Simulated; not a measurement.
Computed with an electronic-structure code on PBE0-D4/def2-TZVP structures; ΔE is electronic, products minus reactants. CCSD(T)/CBS adds triple-zeta CCSD(T) − MP2 to the extrapolated MP2 energy (def2 sets, frozen cores). This one scheme is used for every species. DFT in def2-TZVPP. Each species was taken in one conformer, which may not be the lowest.

Consider the hydrogenolysis of the Si–O bond: `F[SiH]([SiH3])OC=S` + H₂ → `F[SiH2][SiH3]` + `OC=S`.

`F[SiH]([SiH3])OC=S`:

```xyz
11

F     1.461   -0.140    1.772
Si    0.411   -0.799    0.767
Si   -1.533    0.516    0.738
O     1.130   -0.885   -0.737
C     1.278    0.117   -1.605
S     2.009   -0.017   -3.026
H     0.226   -2.212    1.152
H    -1.202    1.920    0.380
H    -2.151    0.478    2.088
H    -2.476   -0.045   -0.264
H     0.847    1.066   -1.266
```

H₂:

Cartesian coordinates in Å:
```
H 0.096 0.322 0.162
H -0.096 -0.322 -0.162
```

`F[SiH2][SiH3]`:

Z-matrix (Å, degrees):
```
Si
Si 1 2.343
F 1 1.607 2 109.8
H 1 1.486 2 111.3 3 -119.2
H 1 1.486 2 111.3 3 119.2
H 2 1.489 1 108.2 3 179.8
H 2 1.487 1 110.7 3 60.5
H 2 1.487 1 110.7 3 -60.8
```

`OC=S`:

```xyz
5

O    -0.205   -0.185    0.968
C     0.093   -0.089   -0.326
S     0.513   -1.339   -1.242
H    -0.429    0.685    1.321
H     0.028    0.929   -0.722
```

(1) Is it downhill or uphill in electronic energy at CCSD(T)/CBS, and by how much? (An estimate is asked.)

(2) What do these levels give: r2SCAN0-D4, PBE, PBE0, LC-ωPBE, CCSD(T)/def2-SVP, HF/CBS(def2)? (Estimate.)

(3) What do rigid-rotor, harmonic-oscillator terms from PBE0-D4/def2-TZVP frequencies (298.15 K, 1 bar) make of the CCSD(T)/CBS value? (Estimate.)

Largest T1 diagnostic among the species: 0.018.

Answers

(1) The program gave: Uphill: ΔE = +76.9 kJ/mol.

(2) Computed: r2SCAN0-D4 73.8, PBE 59.1, PBE0 59.3, LC-ωPBE 62.3, CCSD(T)/def2-SVP 59.7, HF/CBS(def2) 61.2 kJ/mol.

(3) The program gave: ΔZPE = +19.3 kJ/mol, ΔH = +89.7 kJ/mol, ΔS = 33 J/(mol·K), ΔG = +79.9 kJ/mol. Modes under 50 cm⁻¹ make the entropy rough.

Leaving LDA and LC-ωPBE aside and taking each functional with its dispersion term where it has one, the values, not all of them listed here, spread over 11.7 kJ/mol, from HSE06-D4 to BLYP-D4. LDA lies +9.4 kJ/mol from PBE without D4. From BLYP to BHLYP (50 % exact exchange), in def2-TZVPP and without D4, ΔE moves by +3.9 kJ/mol. At CCSD(T), def2-SVP lies −17.2 kJ/mol from the extrapolated value and def2-TZVPP −1.6 kJ/mol.

Wall-clock times of runs on species here (2 to 11 atoms): CCSD(T)/def2-SVP single point (4 runs), 0.1 to 10 s each on 2 to 4 threads; HSE06-D4/def2-TZVPP single point, 1.6 s on 2 threads; PBE0-D4/def2-TZVPP single point (4 runs), 0.05 to 5 s each on 2 to 4 threads; LC-wPBE/def2-TZVPP single point (2 runs), 1.6 to 4.1 s each on 2 to 4 threads; CCSD(T)/def2-TZVPP single point (4 runs), 0.1 s to 6.4 min each on 2 to 4 threads; PBE0-D4/def2-TZVP vibrational analysis (4 runs), 0.15 s to 4.2 min each on 2 to 4 threads. They ran on Arm Neoverse V1 or Intel Xeon Platinum 8259CL (where recorded). Some hosts were shared, and the program was a development build.
